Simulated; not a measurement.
Results of a calculation; reference values are marked as such.
I3+, configuration [Kr] 4d10 5s2 5p2 (the NIST ground configuration).

Code: a radial shooting solver on a logarithmic mesh with Libxc functionals. Model: scalar-relativistic Kohn-Sham, AM05, spin-polarised, spherical densities, point nucleus; open shells are filled with parallel spins first (spin-orbit coupling, left out, can overturn this in heavy ions).

Energy parts (eV):
part                       energy
total                 -193436.914
kinetic                203010.212
electron-nucleus      -466608.117
Hartree                 74908.843
exchange-correlation    -4747.851

Orbitals (lengths in bohr, moments of r in powers of bohr; <r^-3> diverges for s and p1/2; r(90%) holds 90 % of the orbital's charge):
orbital  occ.  eigenvalue (eV)   <1/r>      <r^4>  r(90%)  <r^-3>
1s up       1        -32983.72   56.79  2.648e-06  0.0490       -
1s down     1        -32983.63   56.79  2.648e-06  0.0490       -
2s up       1        -5124.629   13.01  0.0004513   0.181       -
2s down     1        -5124.581   13.01  0.0004513   0.181       -
2p up       3        -4604.501   12.45  0.0003260   0.167    5766
2p down     3        -4604.424   12.45  0.0003260   0.167    5765
3s up       1        -1059.812   4.663    0.01941   0.462       -
3s down     1        -1059.732   4.663    0.01941   0.462       -
3p up       3        -891.2926   4.434    0.02037   0.469    1102
3p down     3        -891.2031   4.434    0.02037   0.469    1102
3d up       5        -638.5682   4.199    0.01777   0.454   151.9
3d down     5        -638.4837   4.199    0.01776   0.453   152.0
4s up       1        -212.4850   1.889     0.5637    1.07       -
4s down     1        -212.3245   1.889     0.5622    1.07       -
4p up       3        -159.5799   1.730     0.7778    1.16   216.6
4p down     3        -159.4056   1.731     0.7725    1.16   216.7
4d up       5         -82.4096   1.446      1.654    1.40   22.52
4d down     5         -82.1013   1.451      1.602    1.39   22.67
5s up       1         -47.3447  0.7131      20.26    2.62       -
5s down     1         -45.3668  0.7200      20.27    2.62       -
5p up       2         -35.1697  0.6136      35.91    3.02   29.03
5p down     0         -33.0854  0.6124      37.99    3.07   29.20

The highest occupied level is 5p up at -35.170 eV. The density falls to 0.001 e/bohr^3 at r = 3.63 bohr. Spin moment in Bohr magnetons: 2. Summed over all electrons, <r^2> = 34.68 bohr^2, which gives a Langevin (diamagnetic) susceptibility term of -27.5 x 10^-6 cm^3/mol.

The run behind this needed 0.23 s of wall time on one thread (processor not recorded).
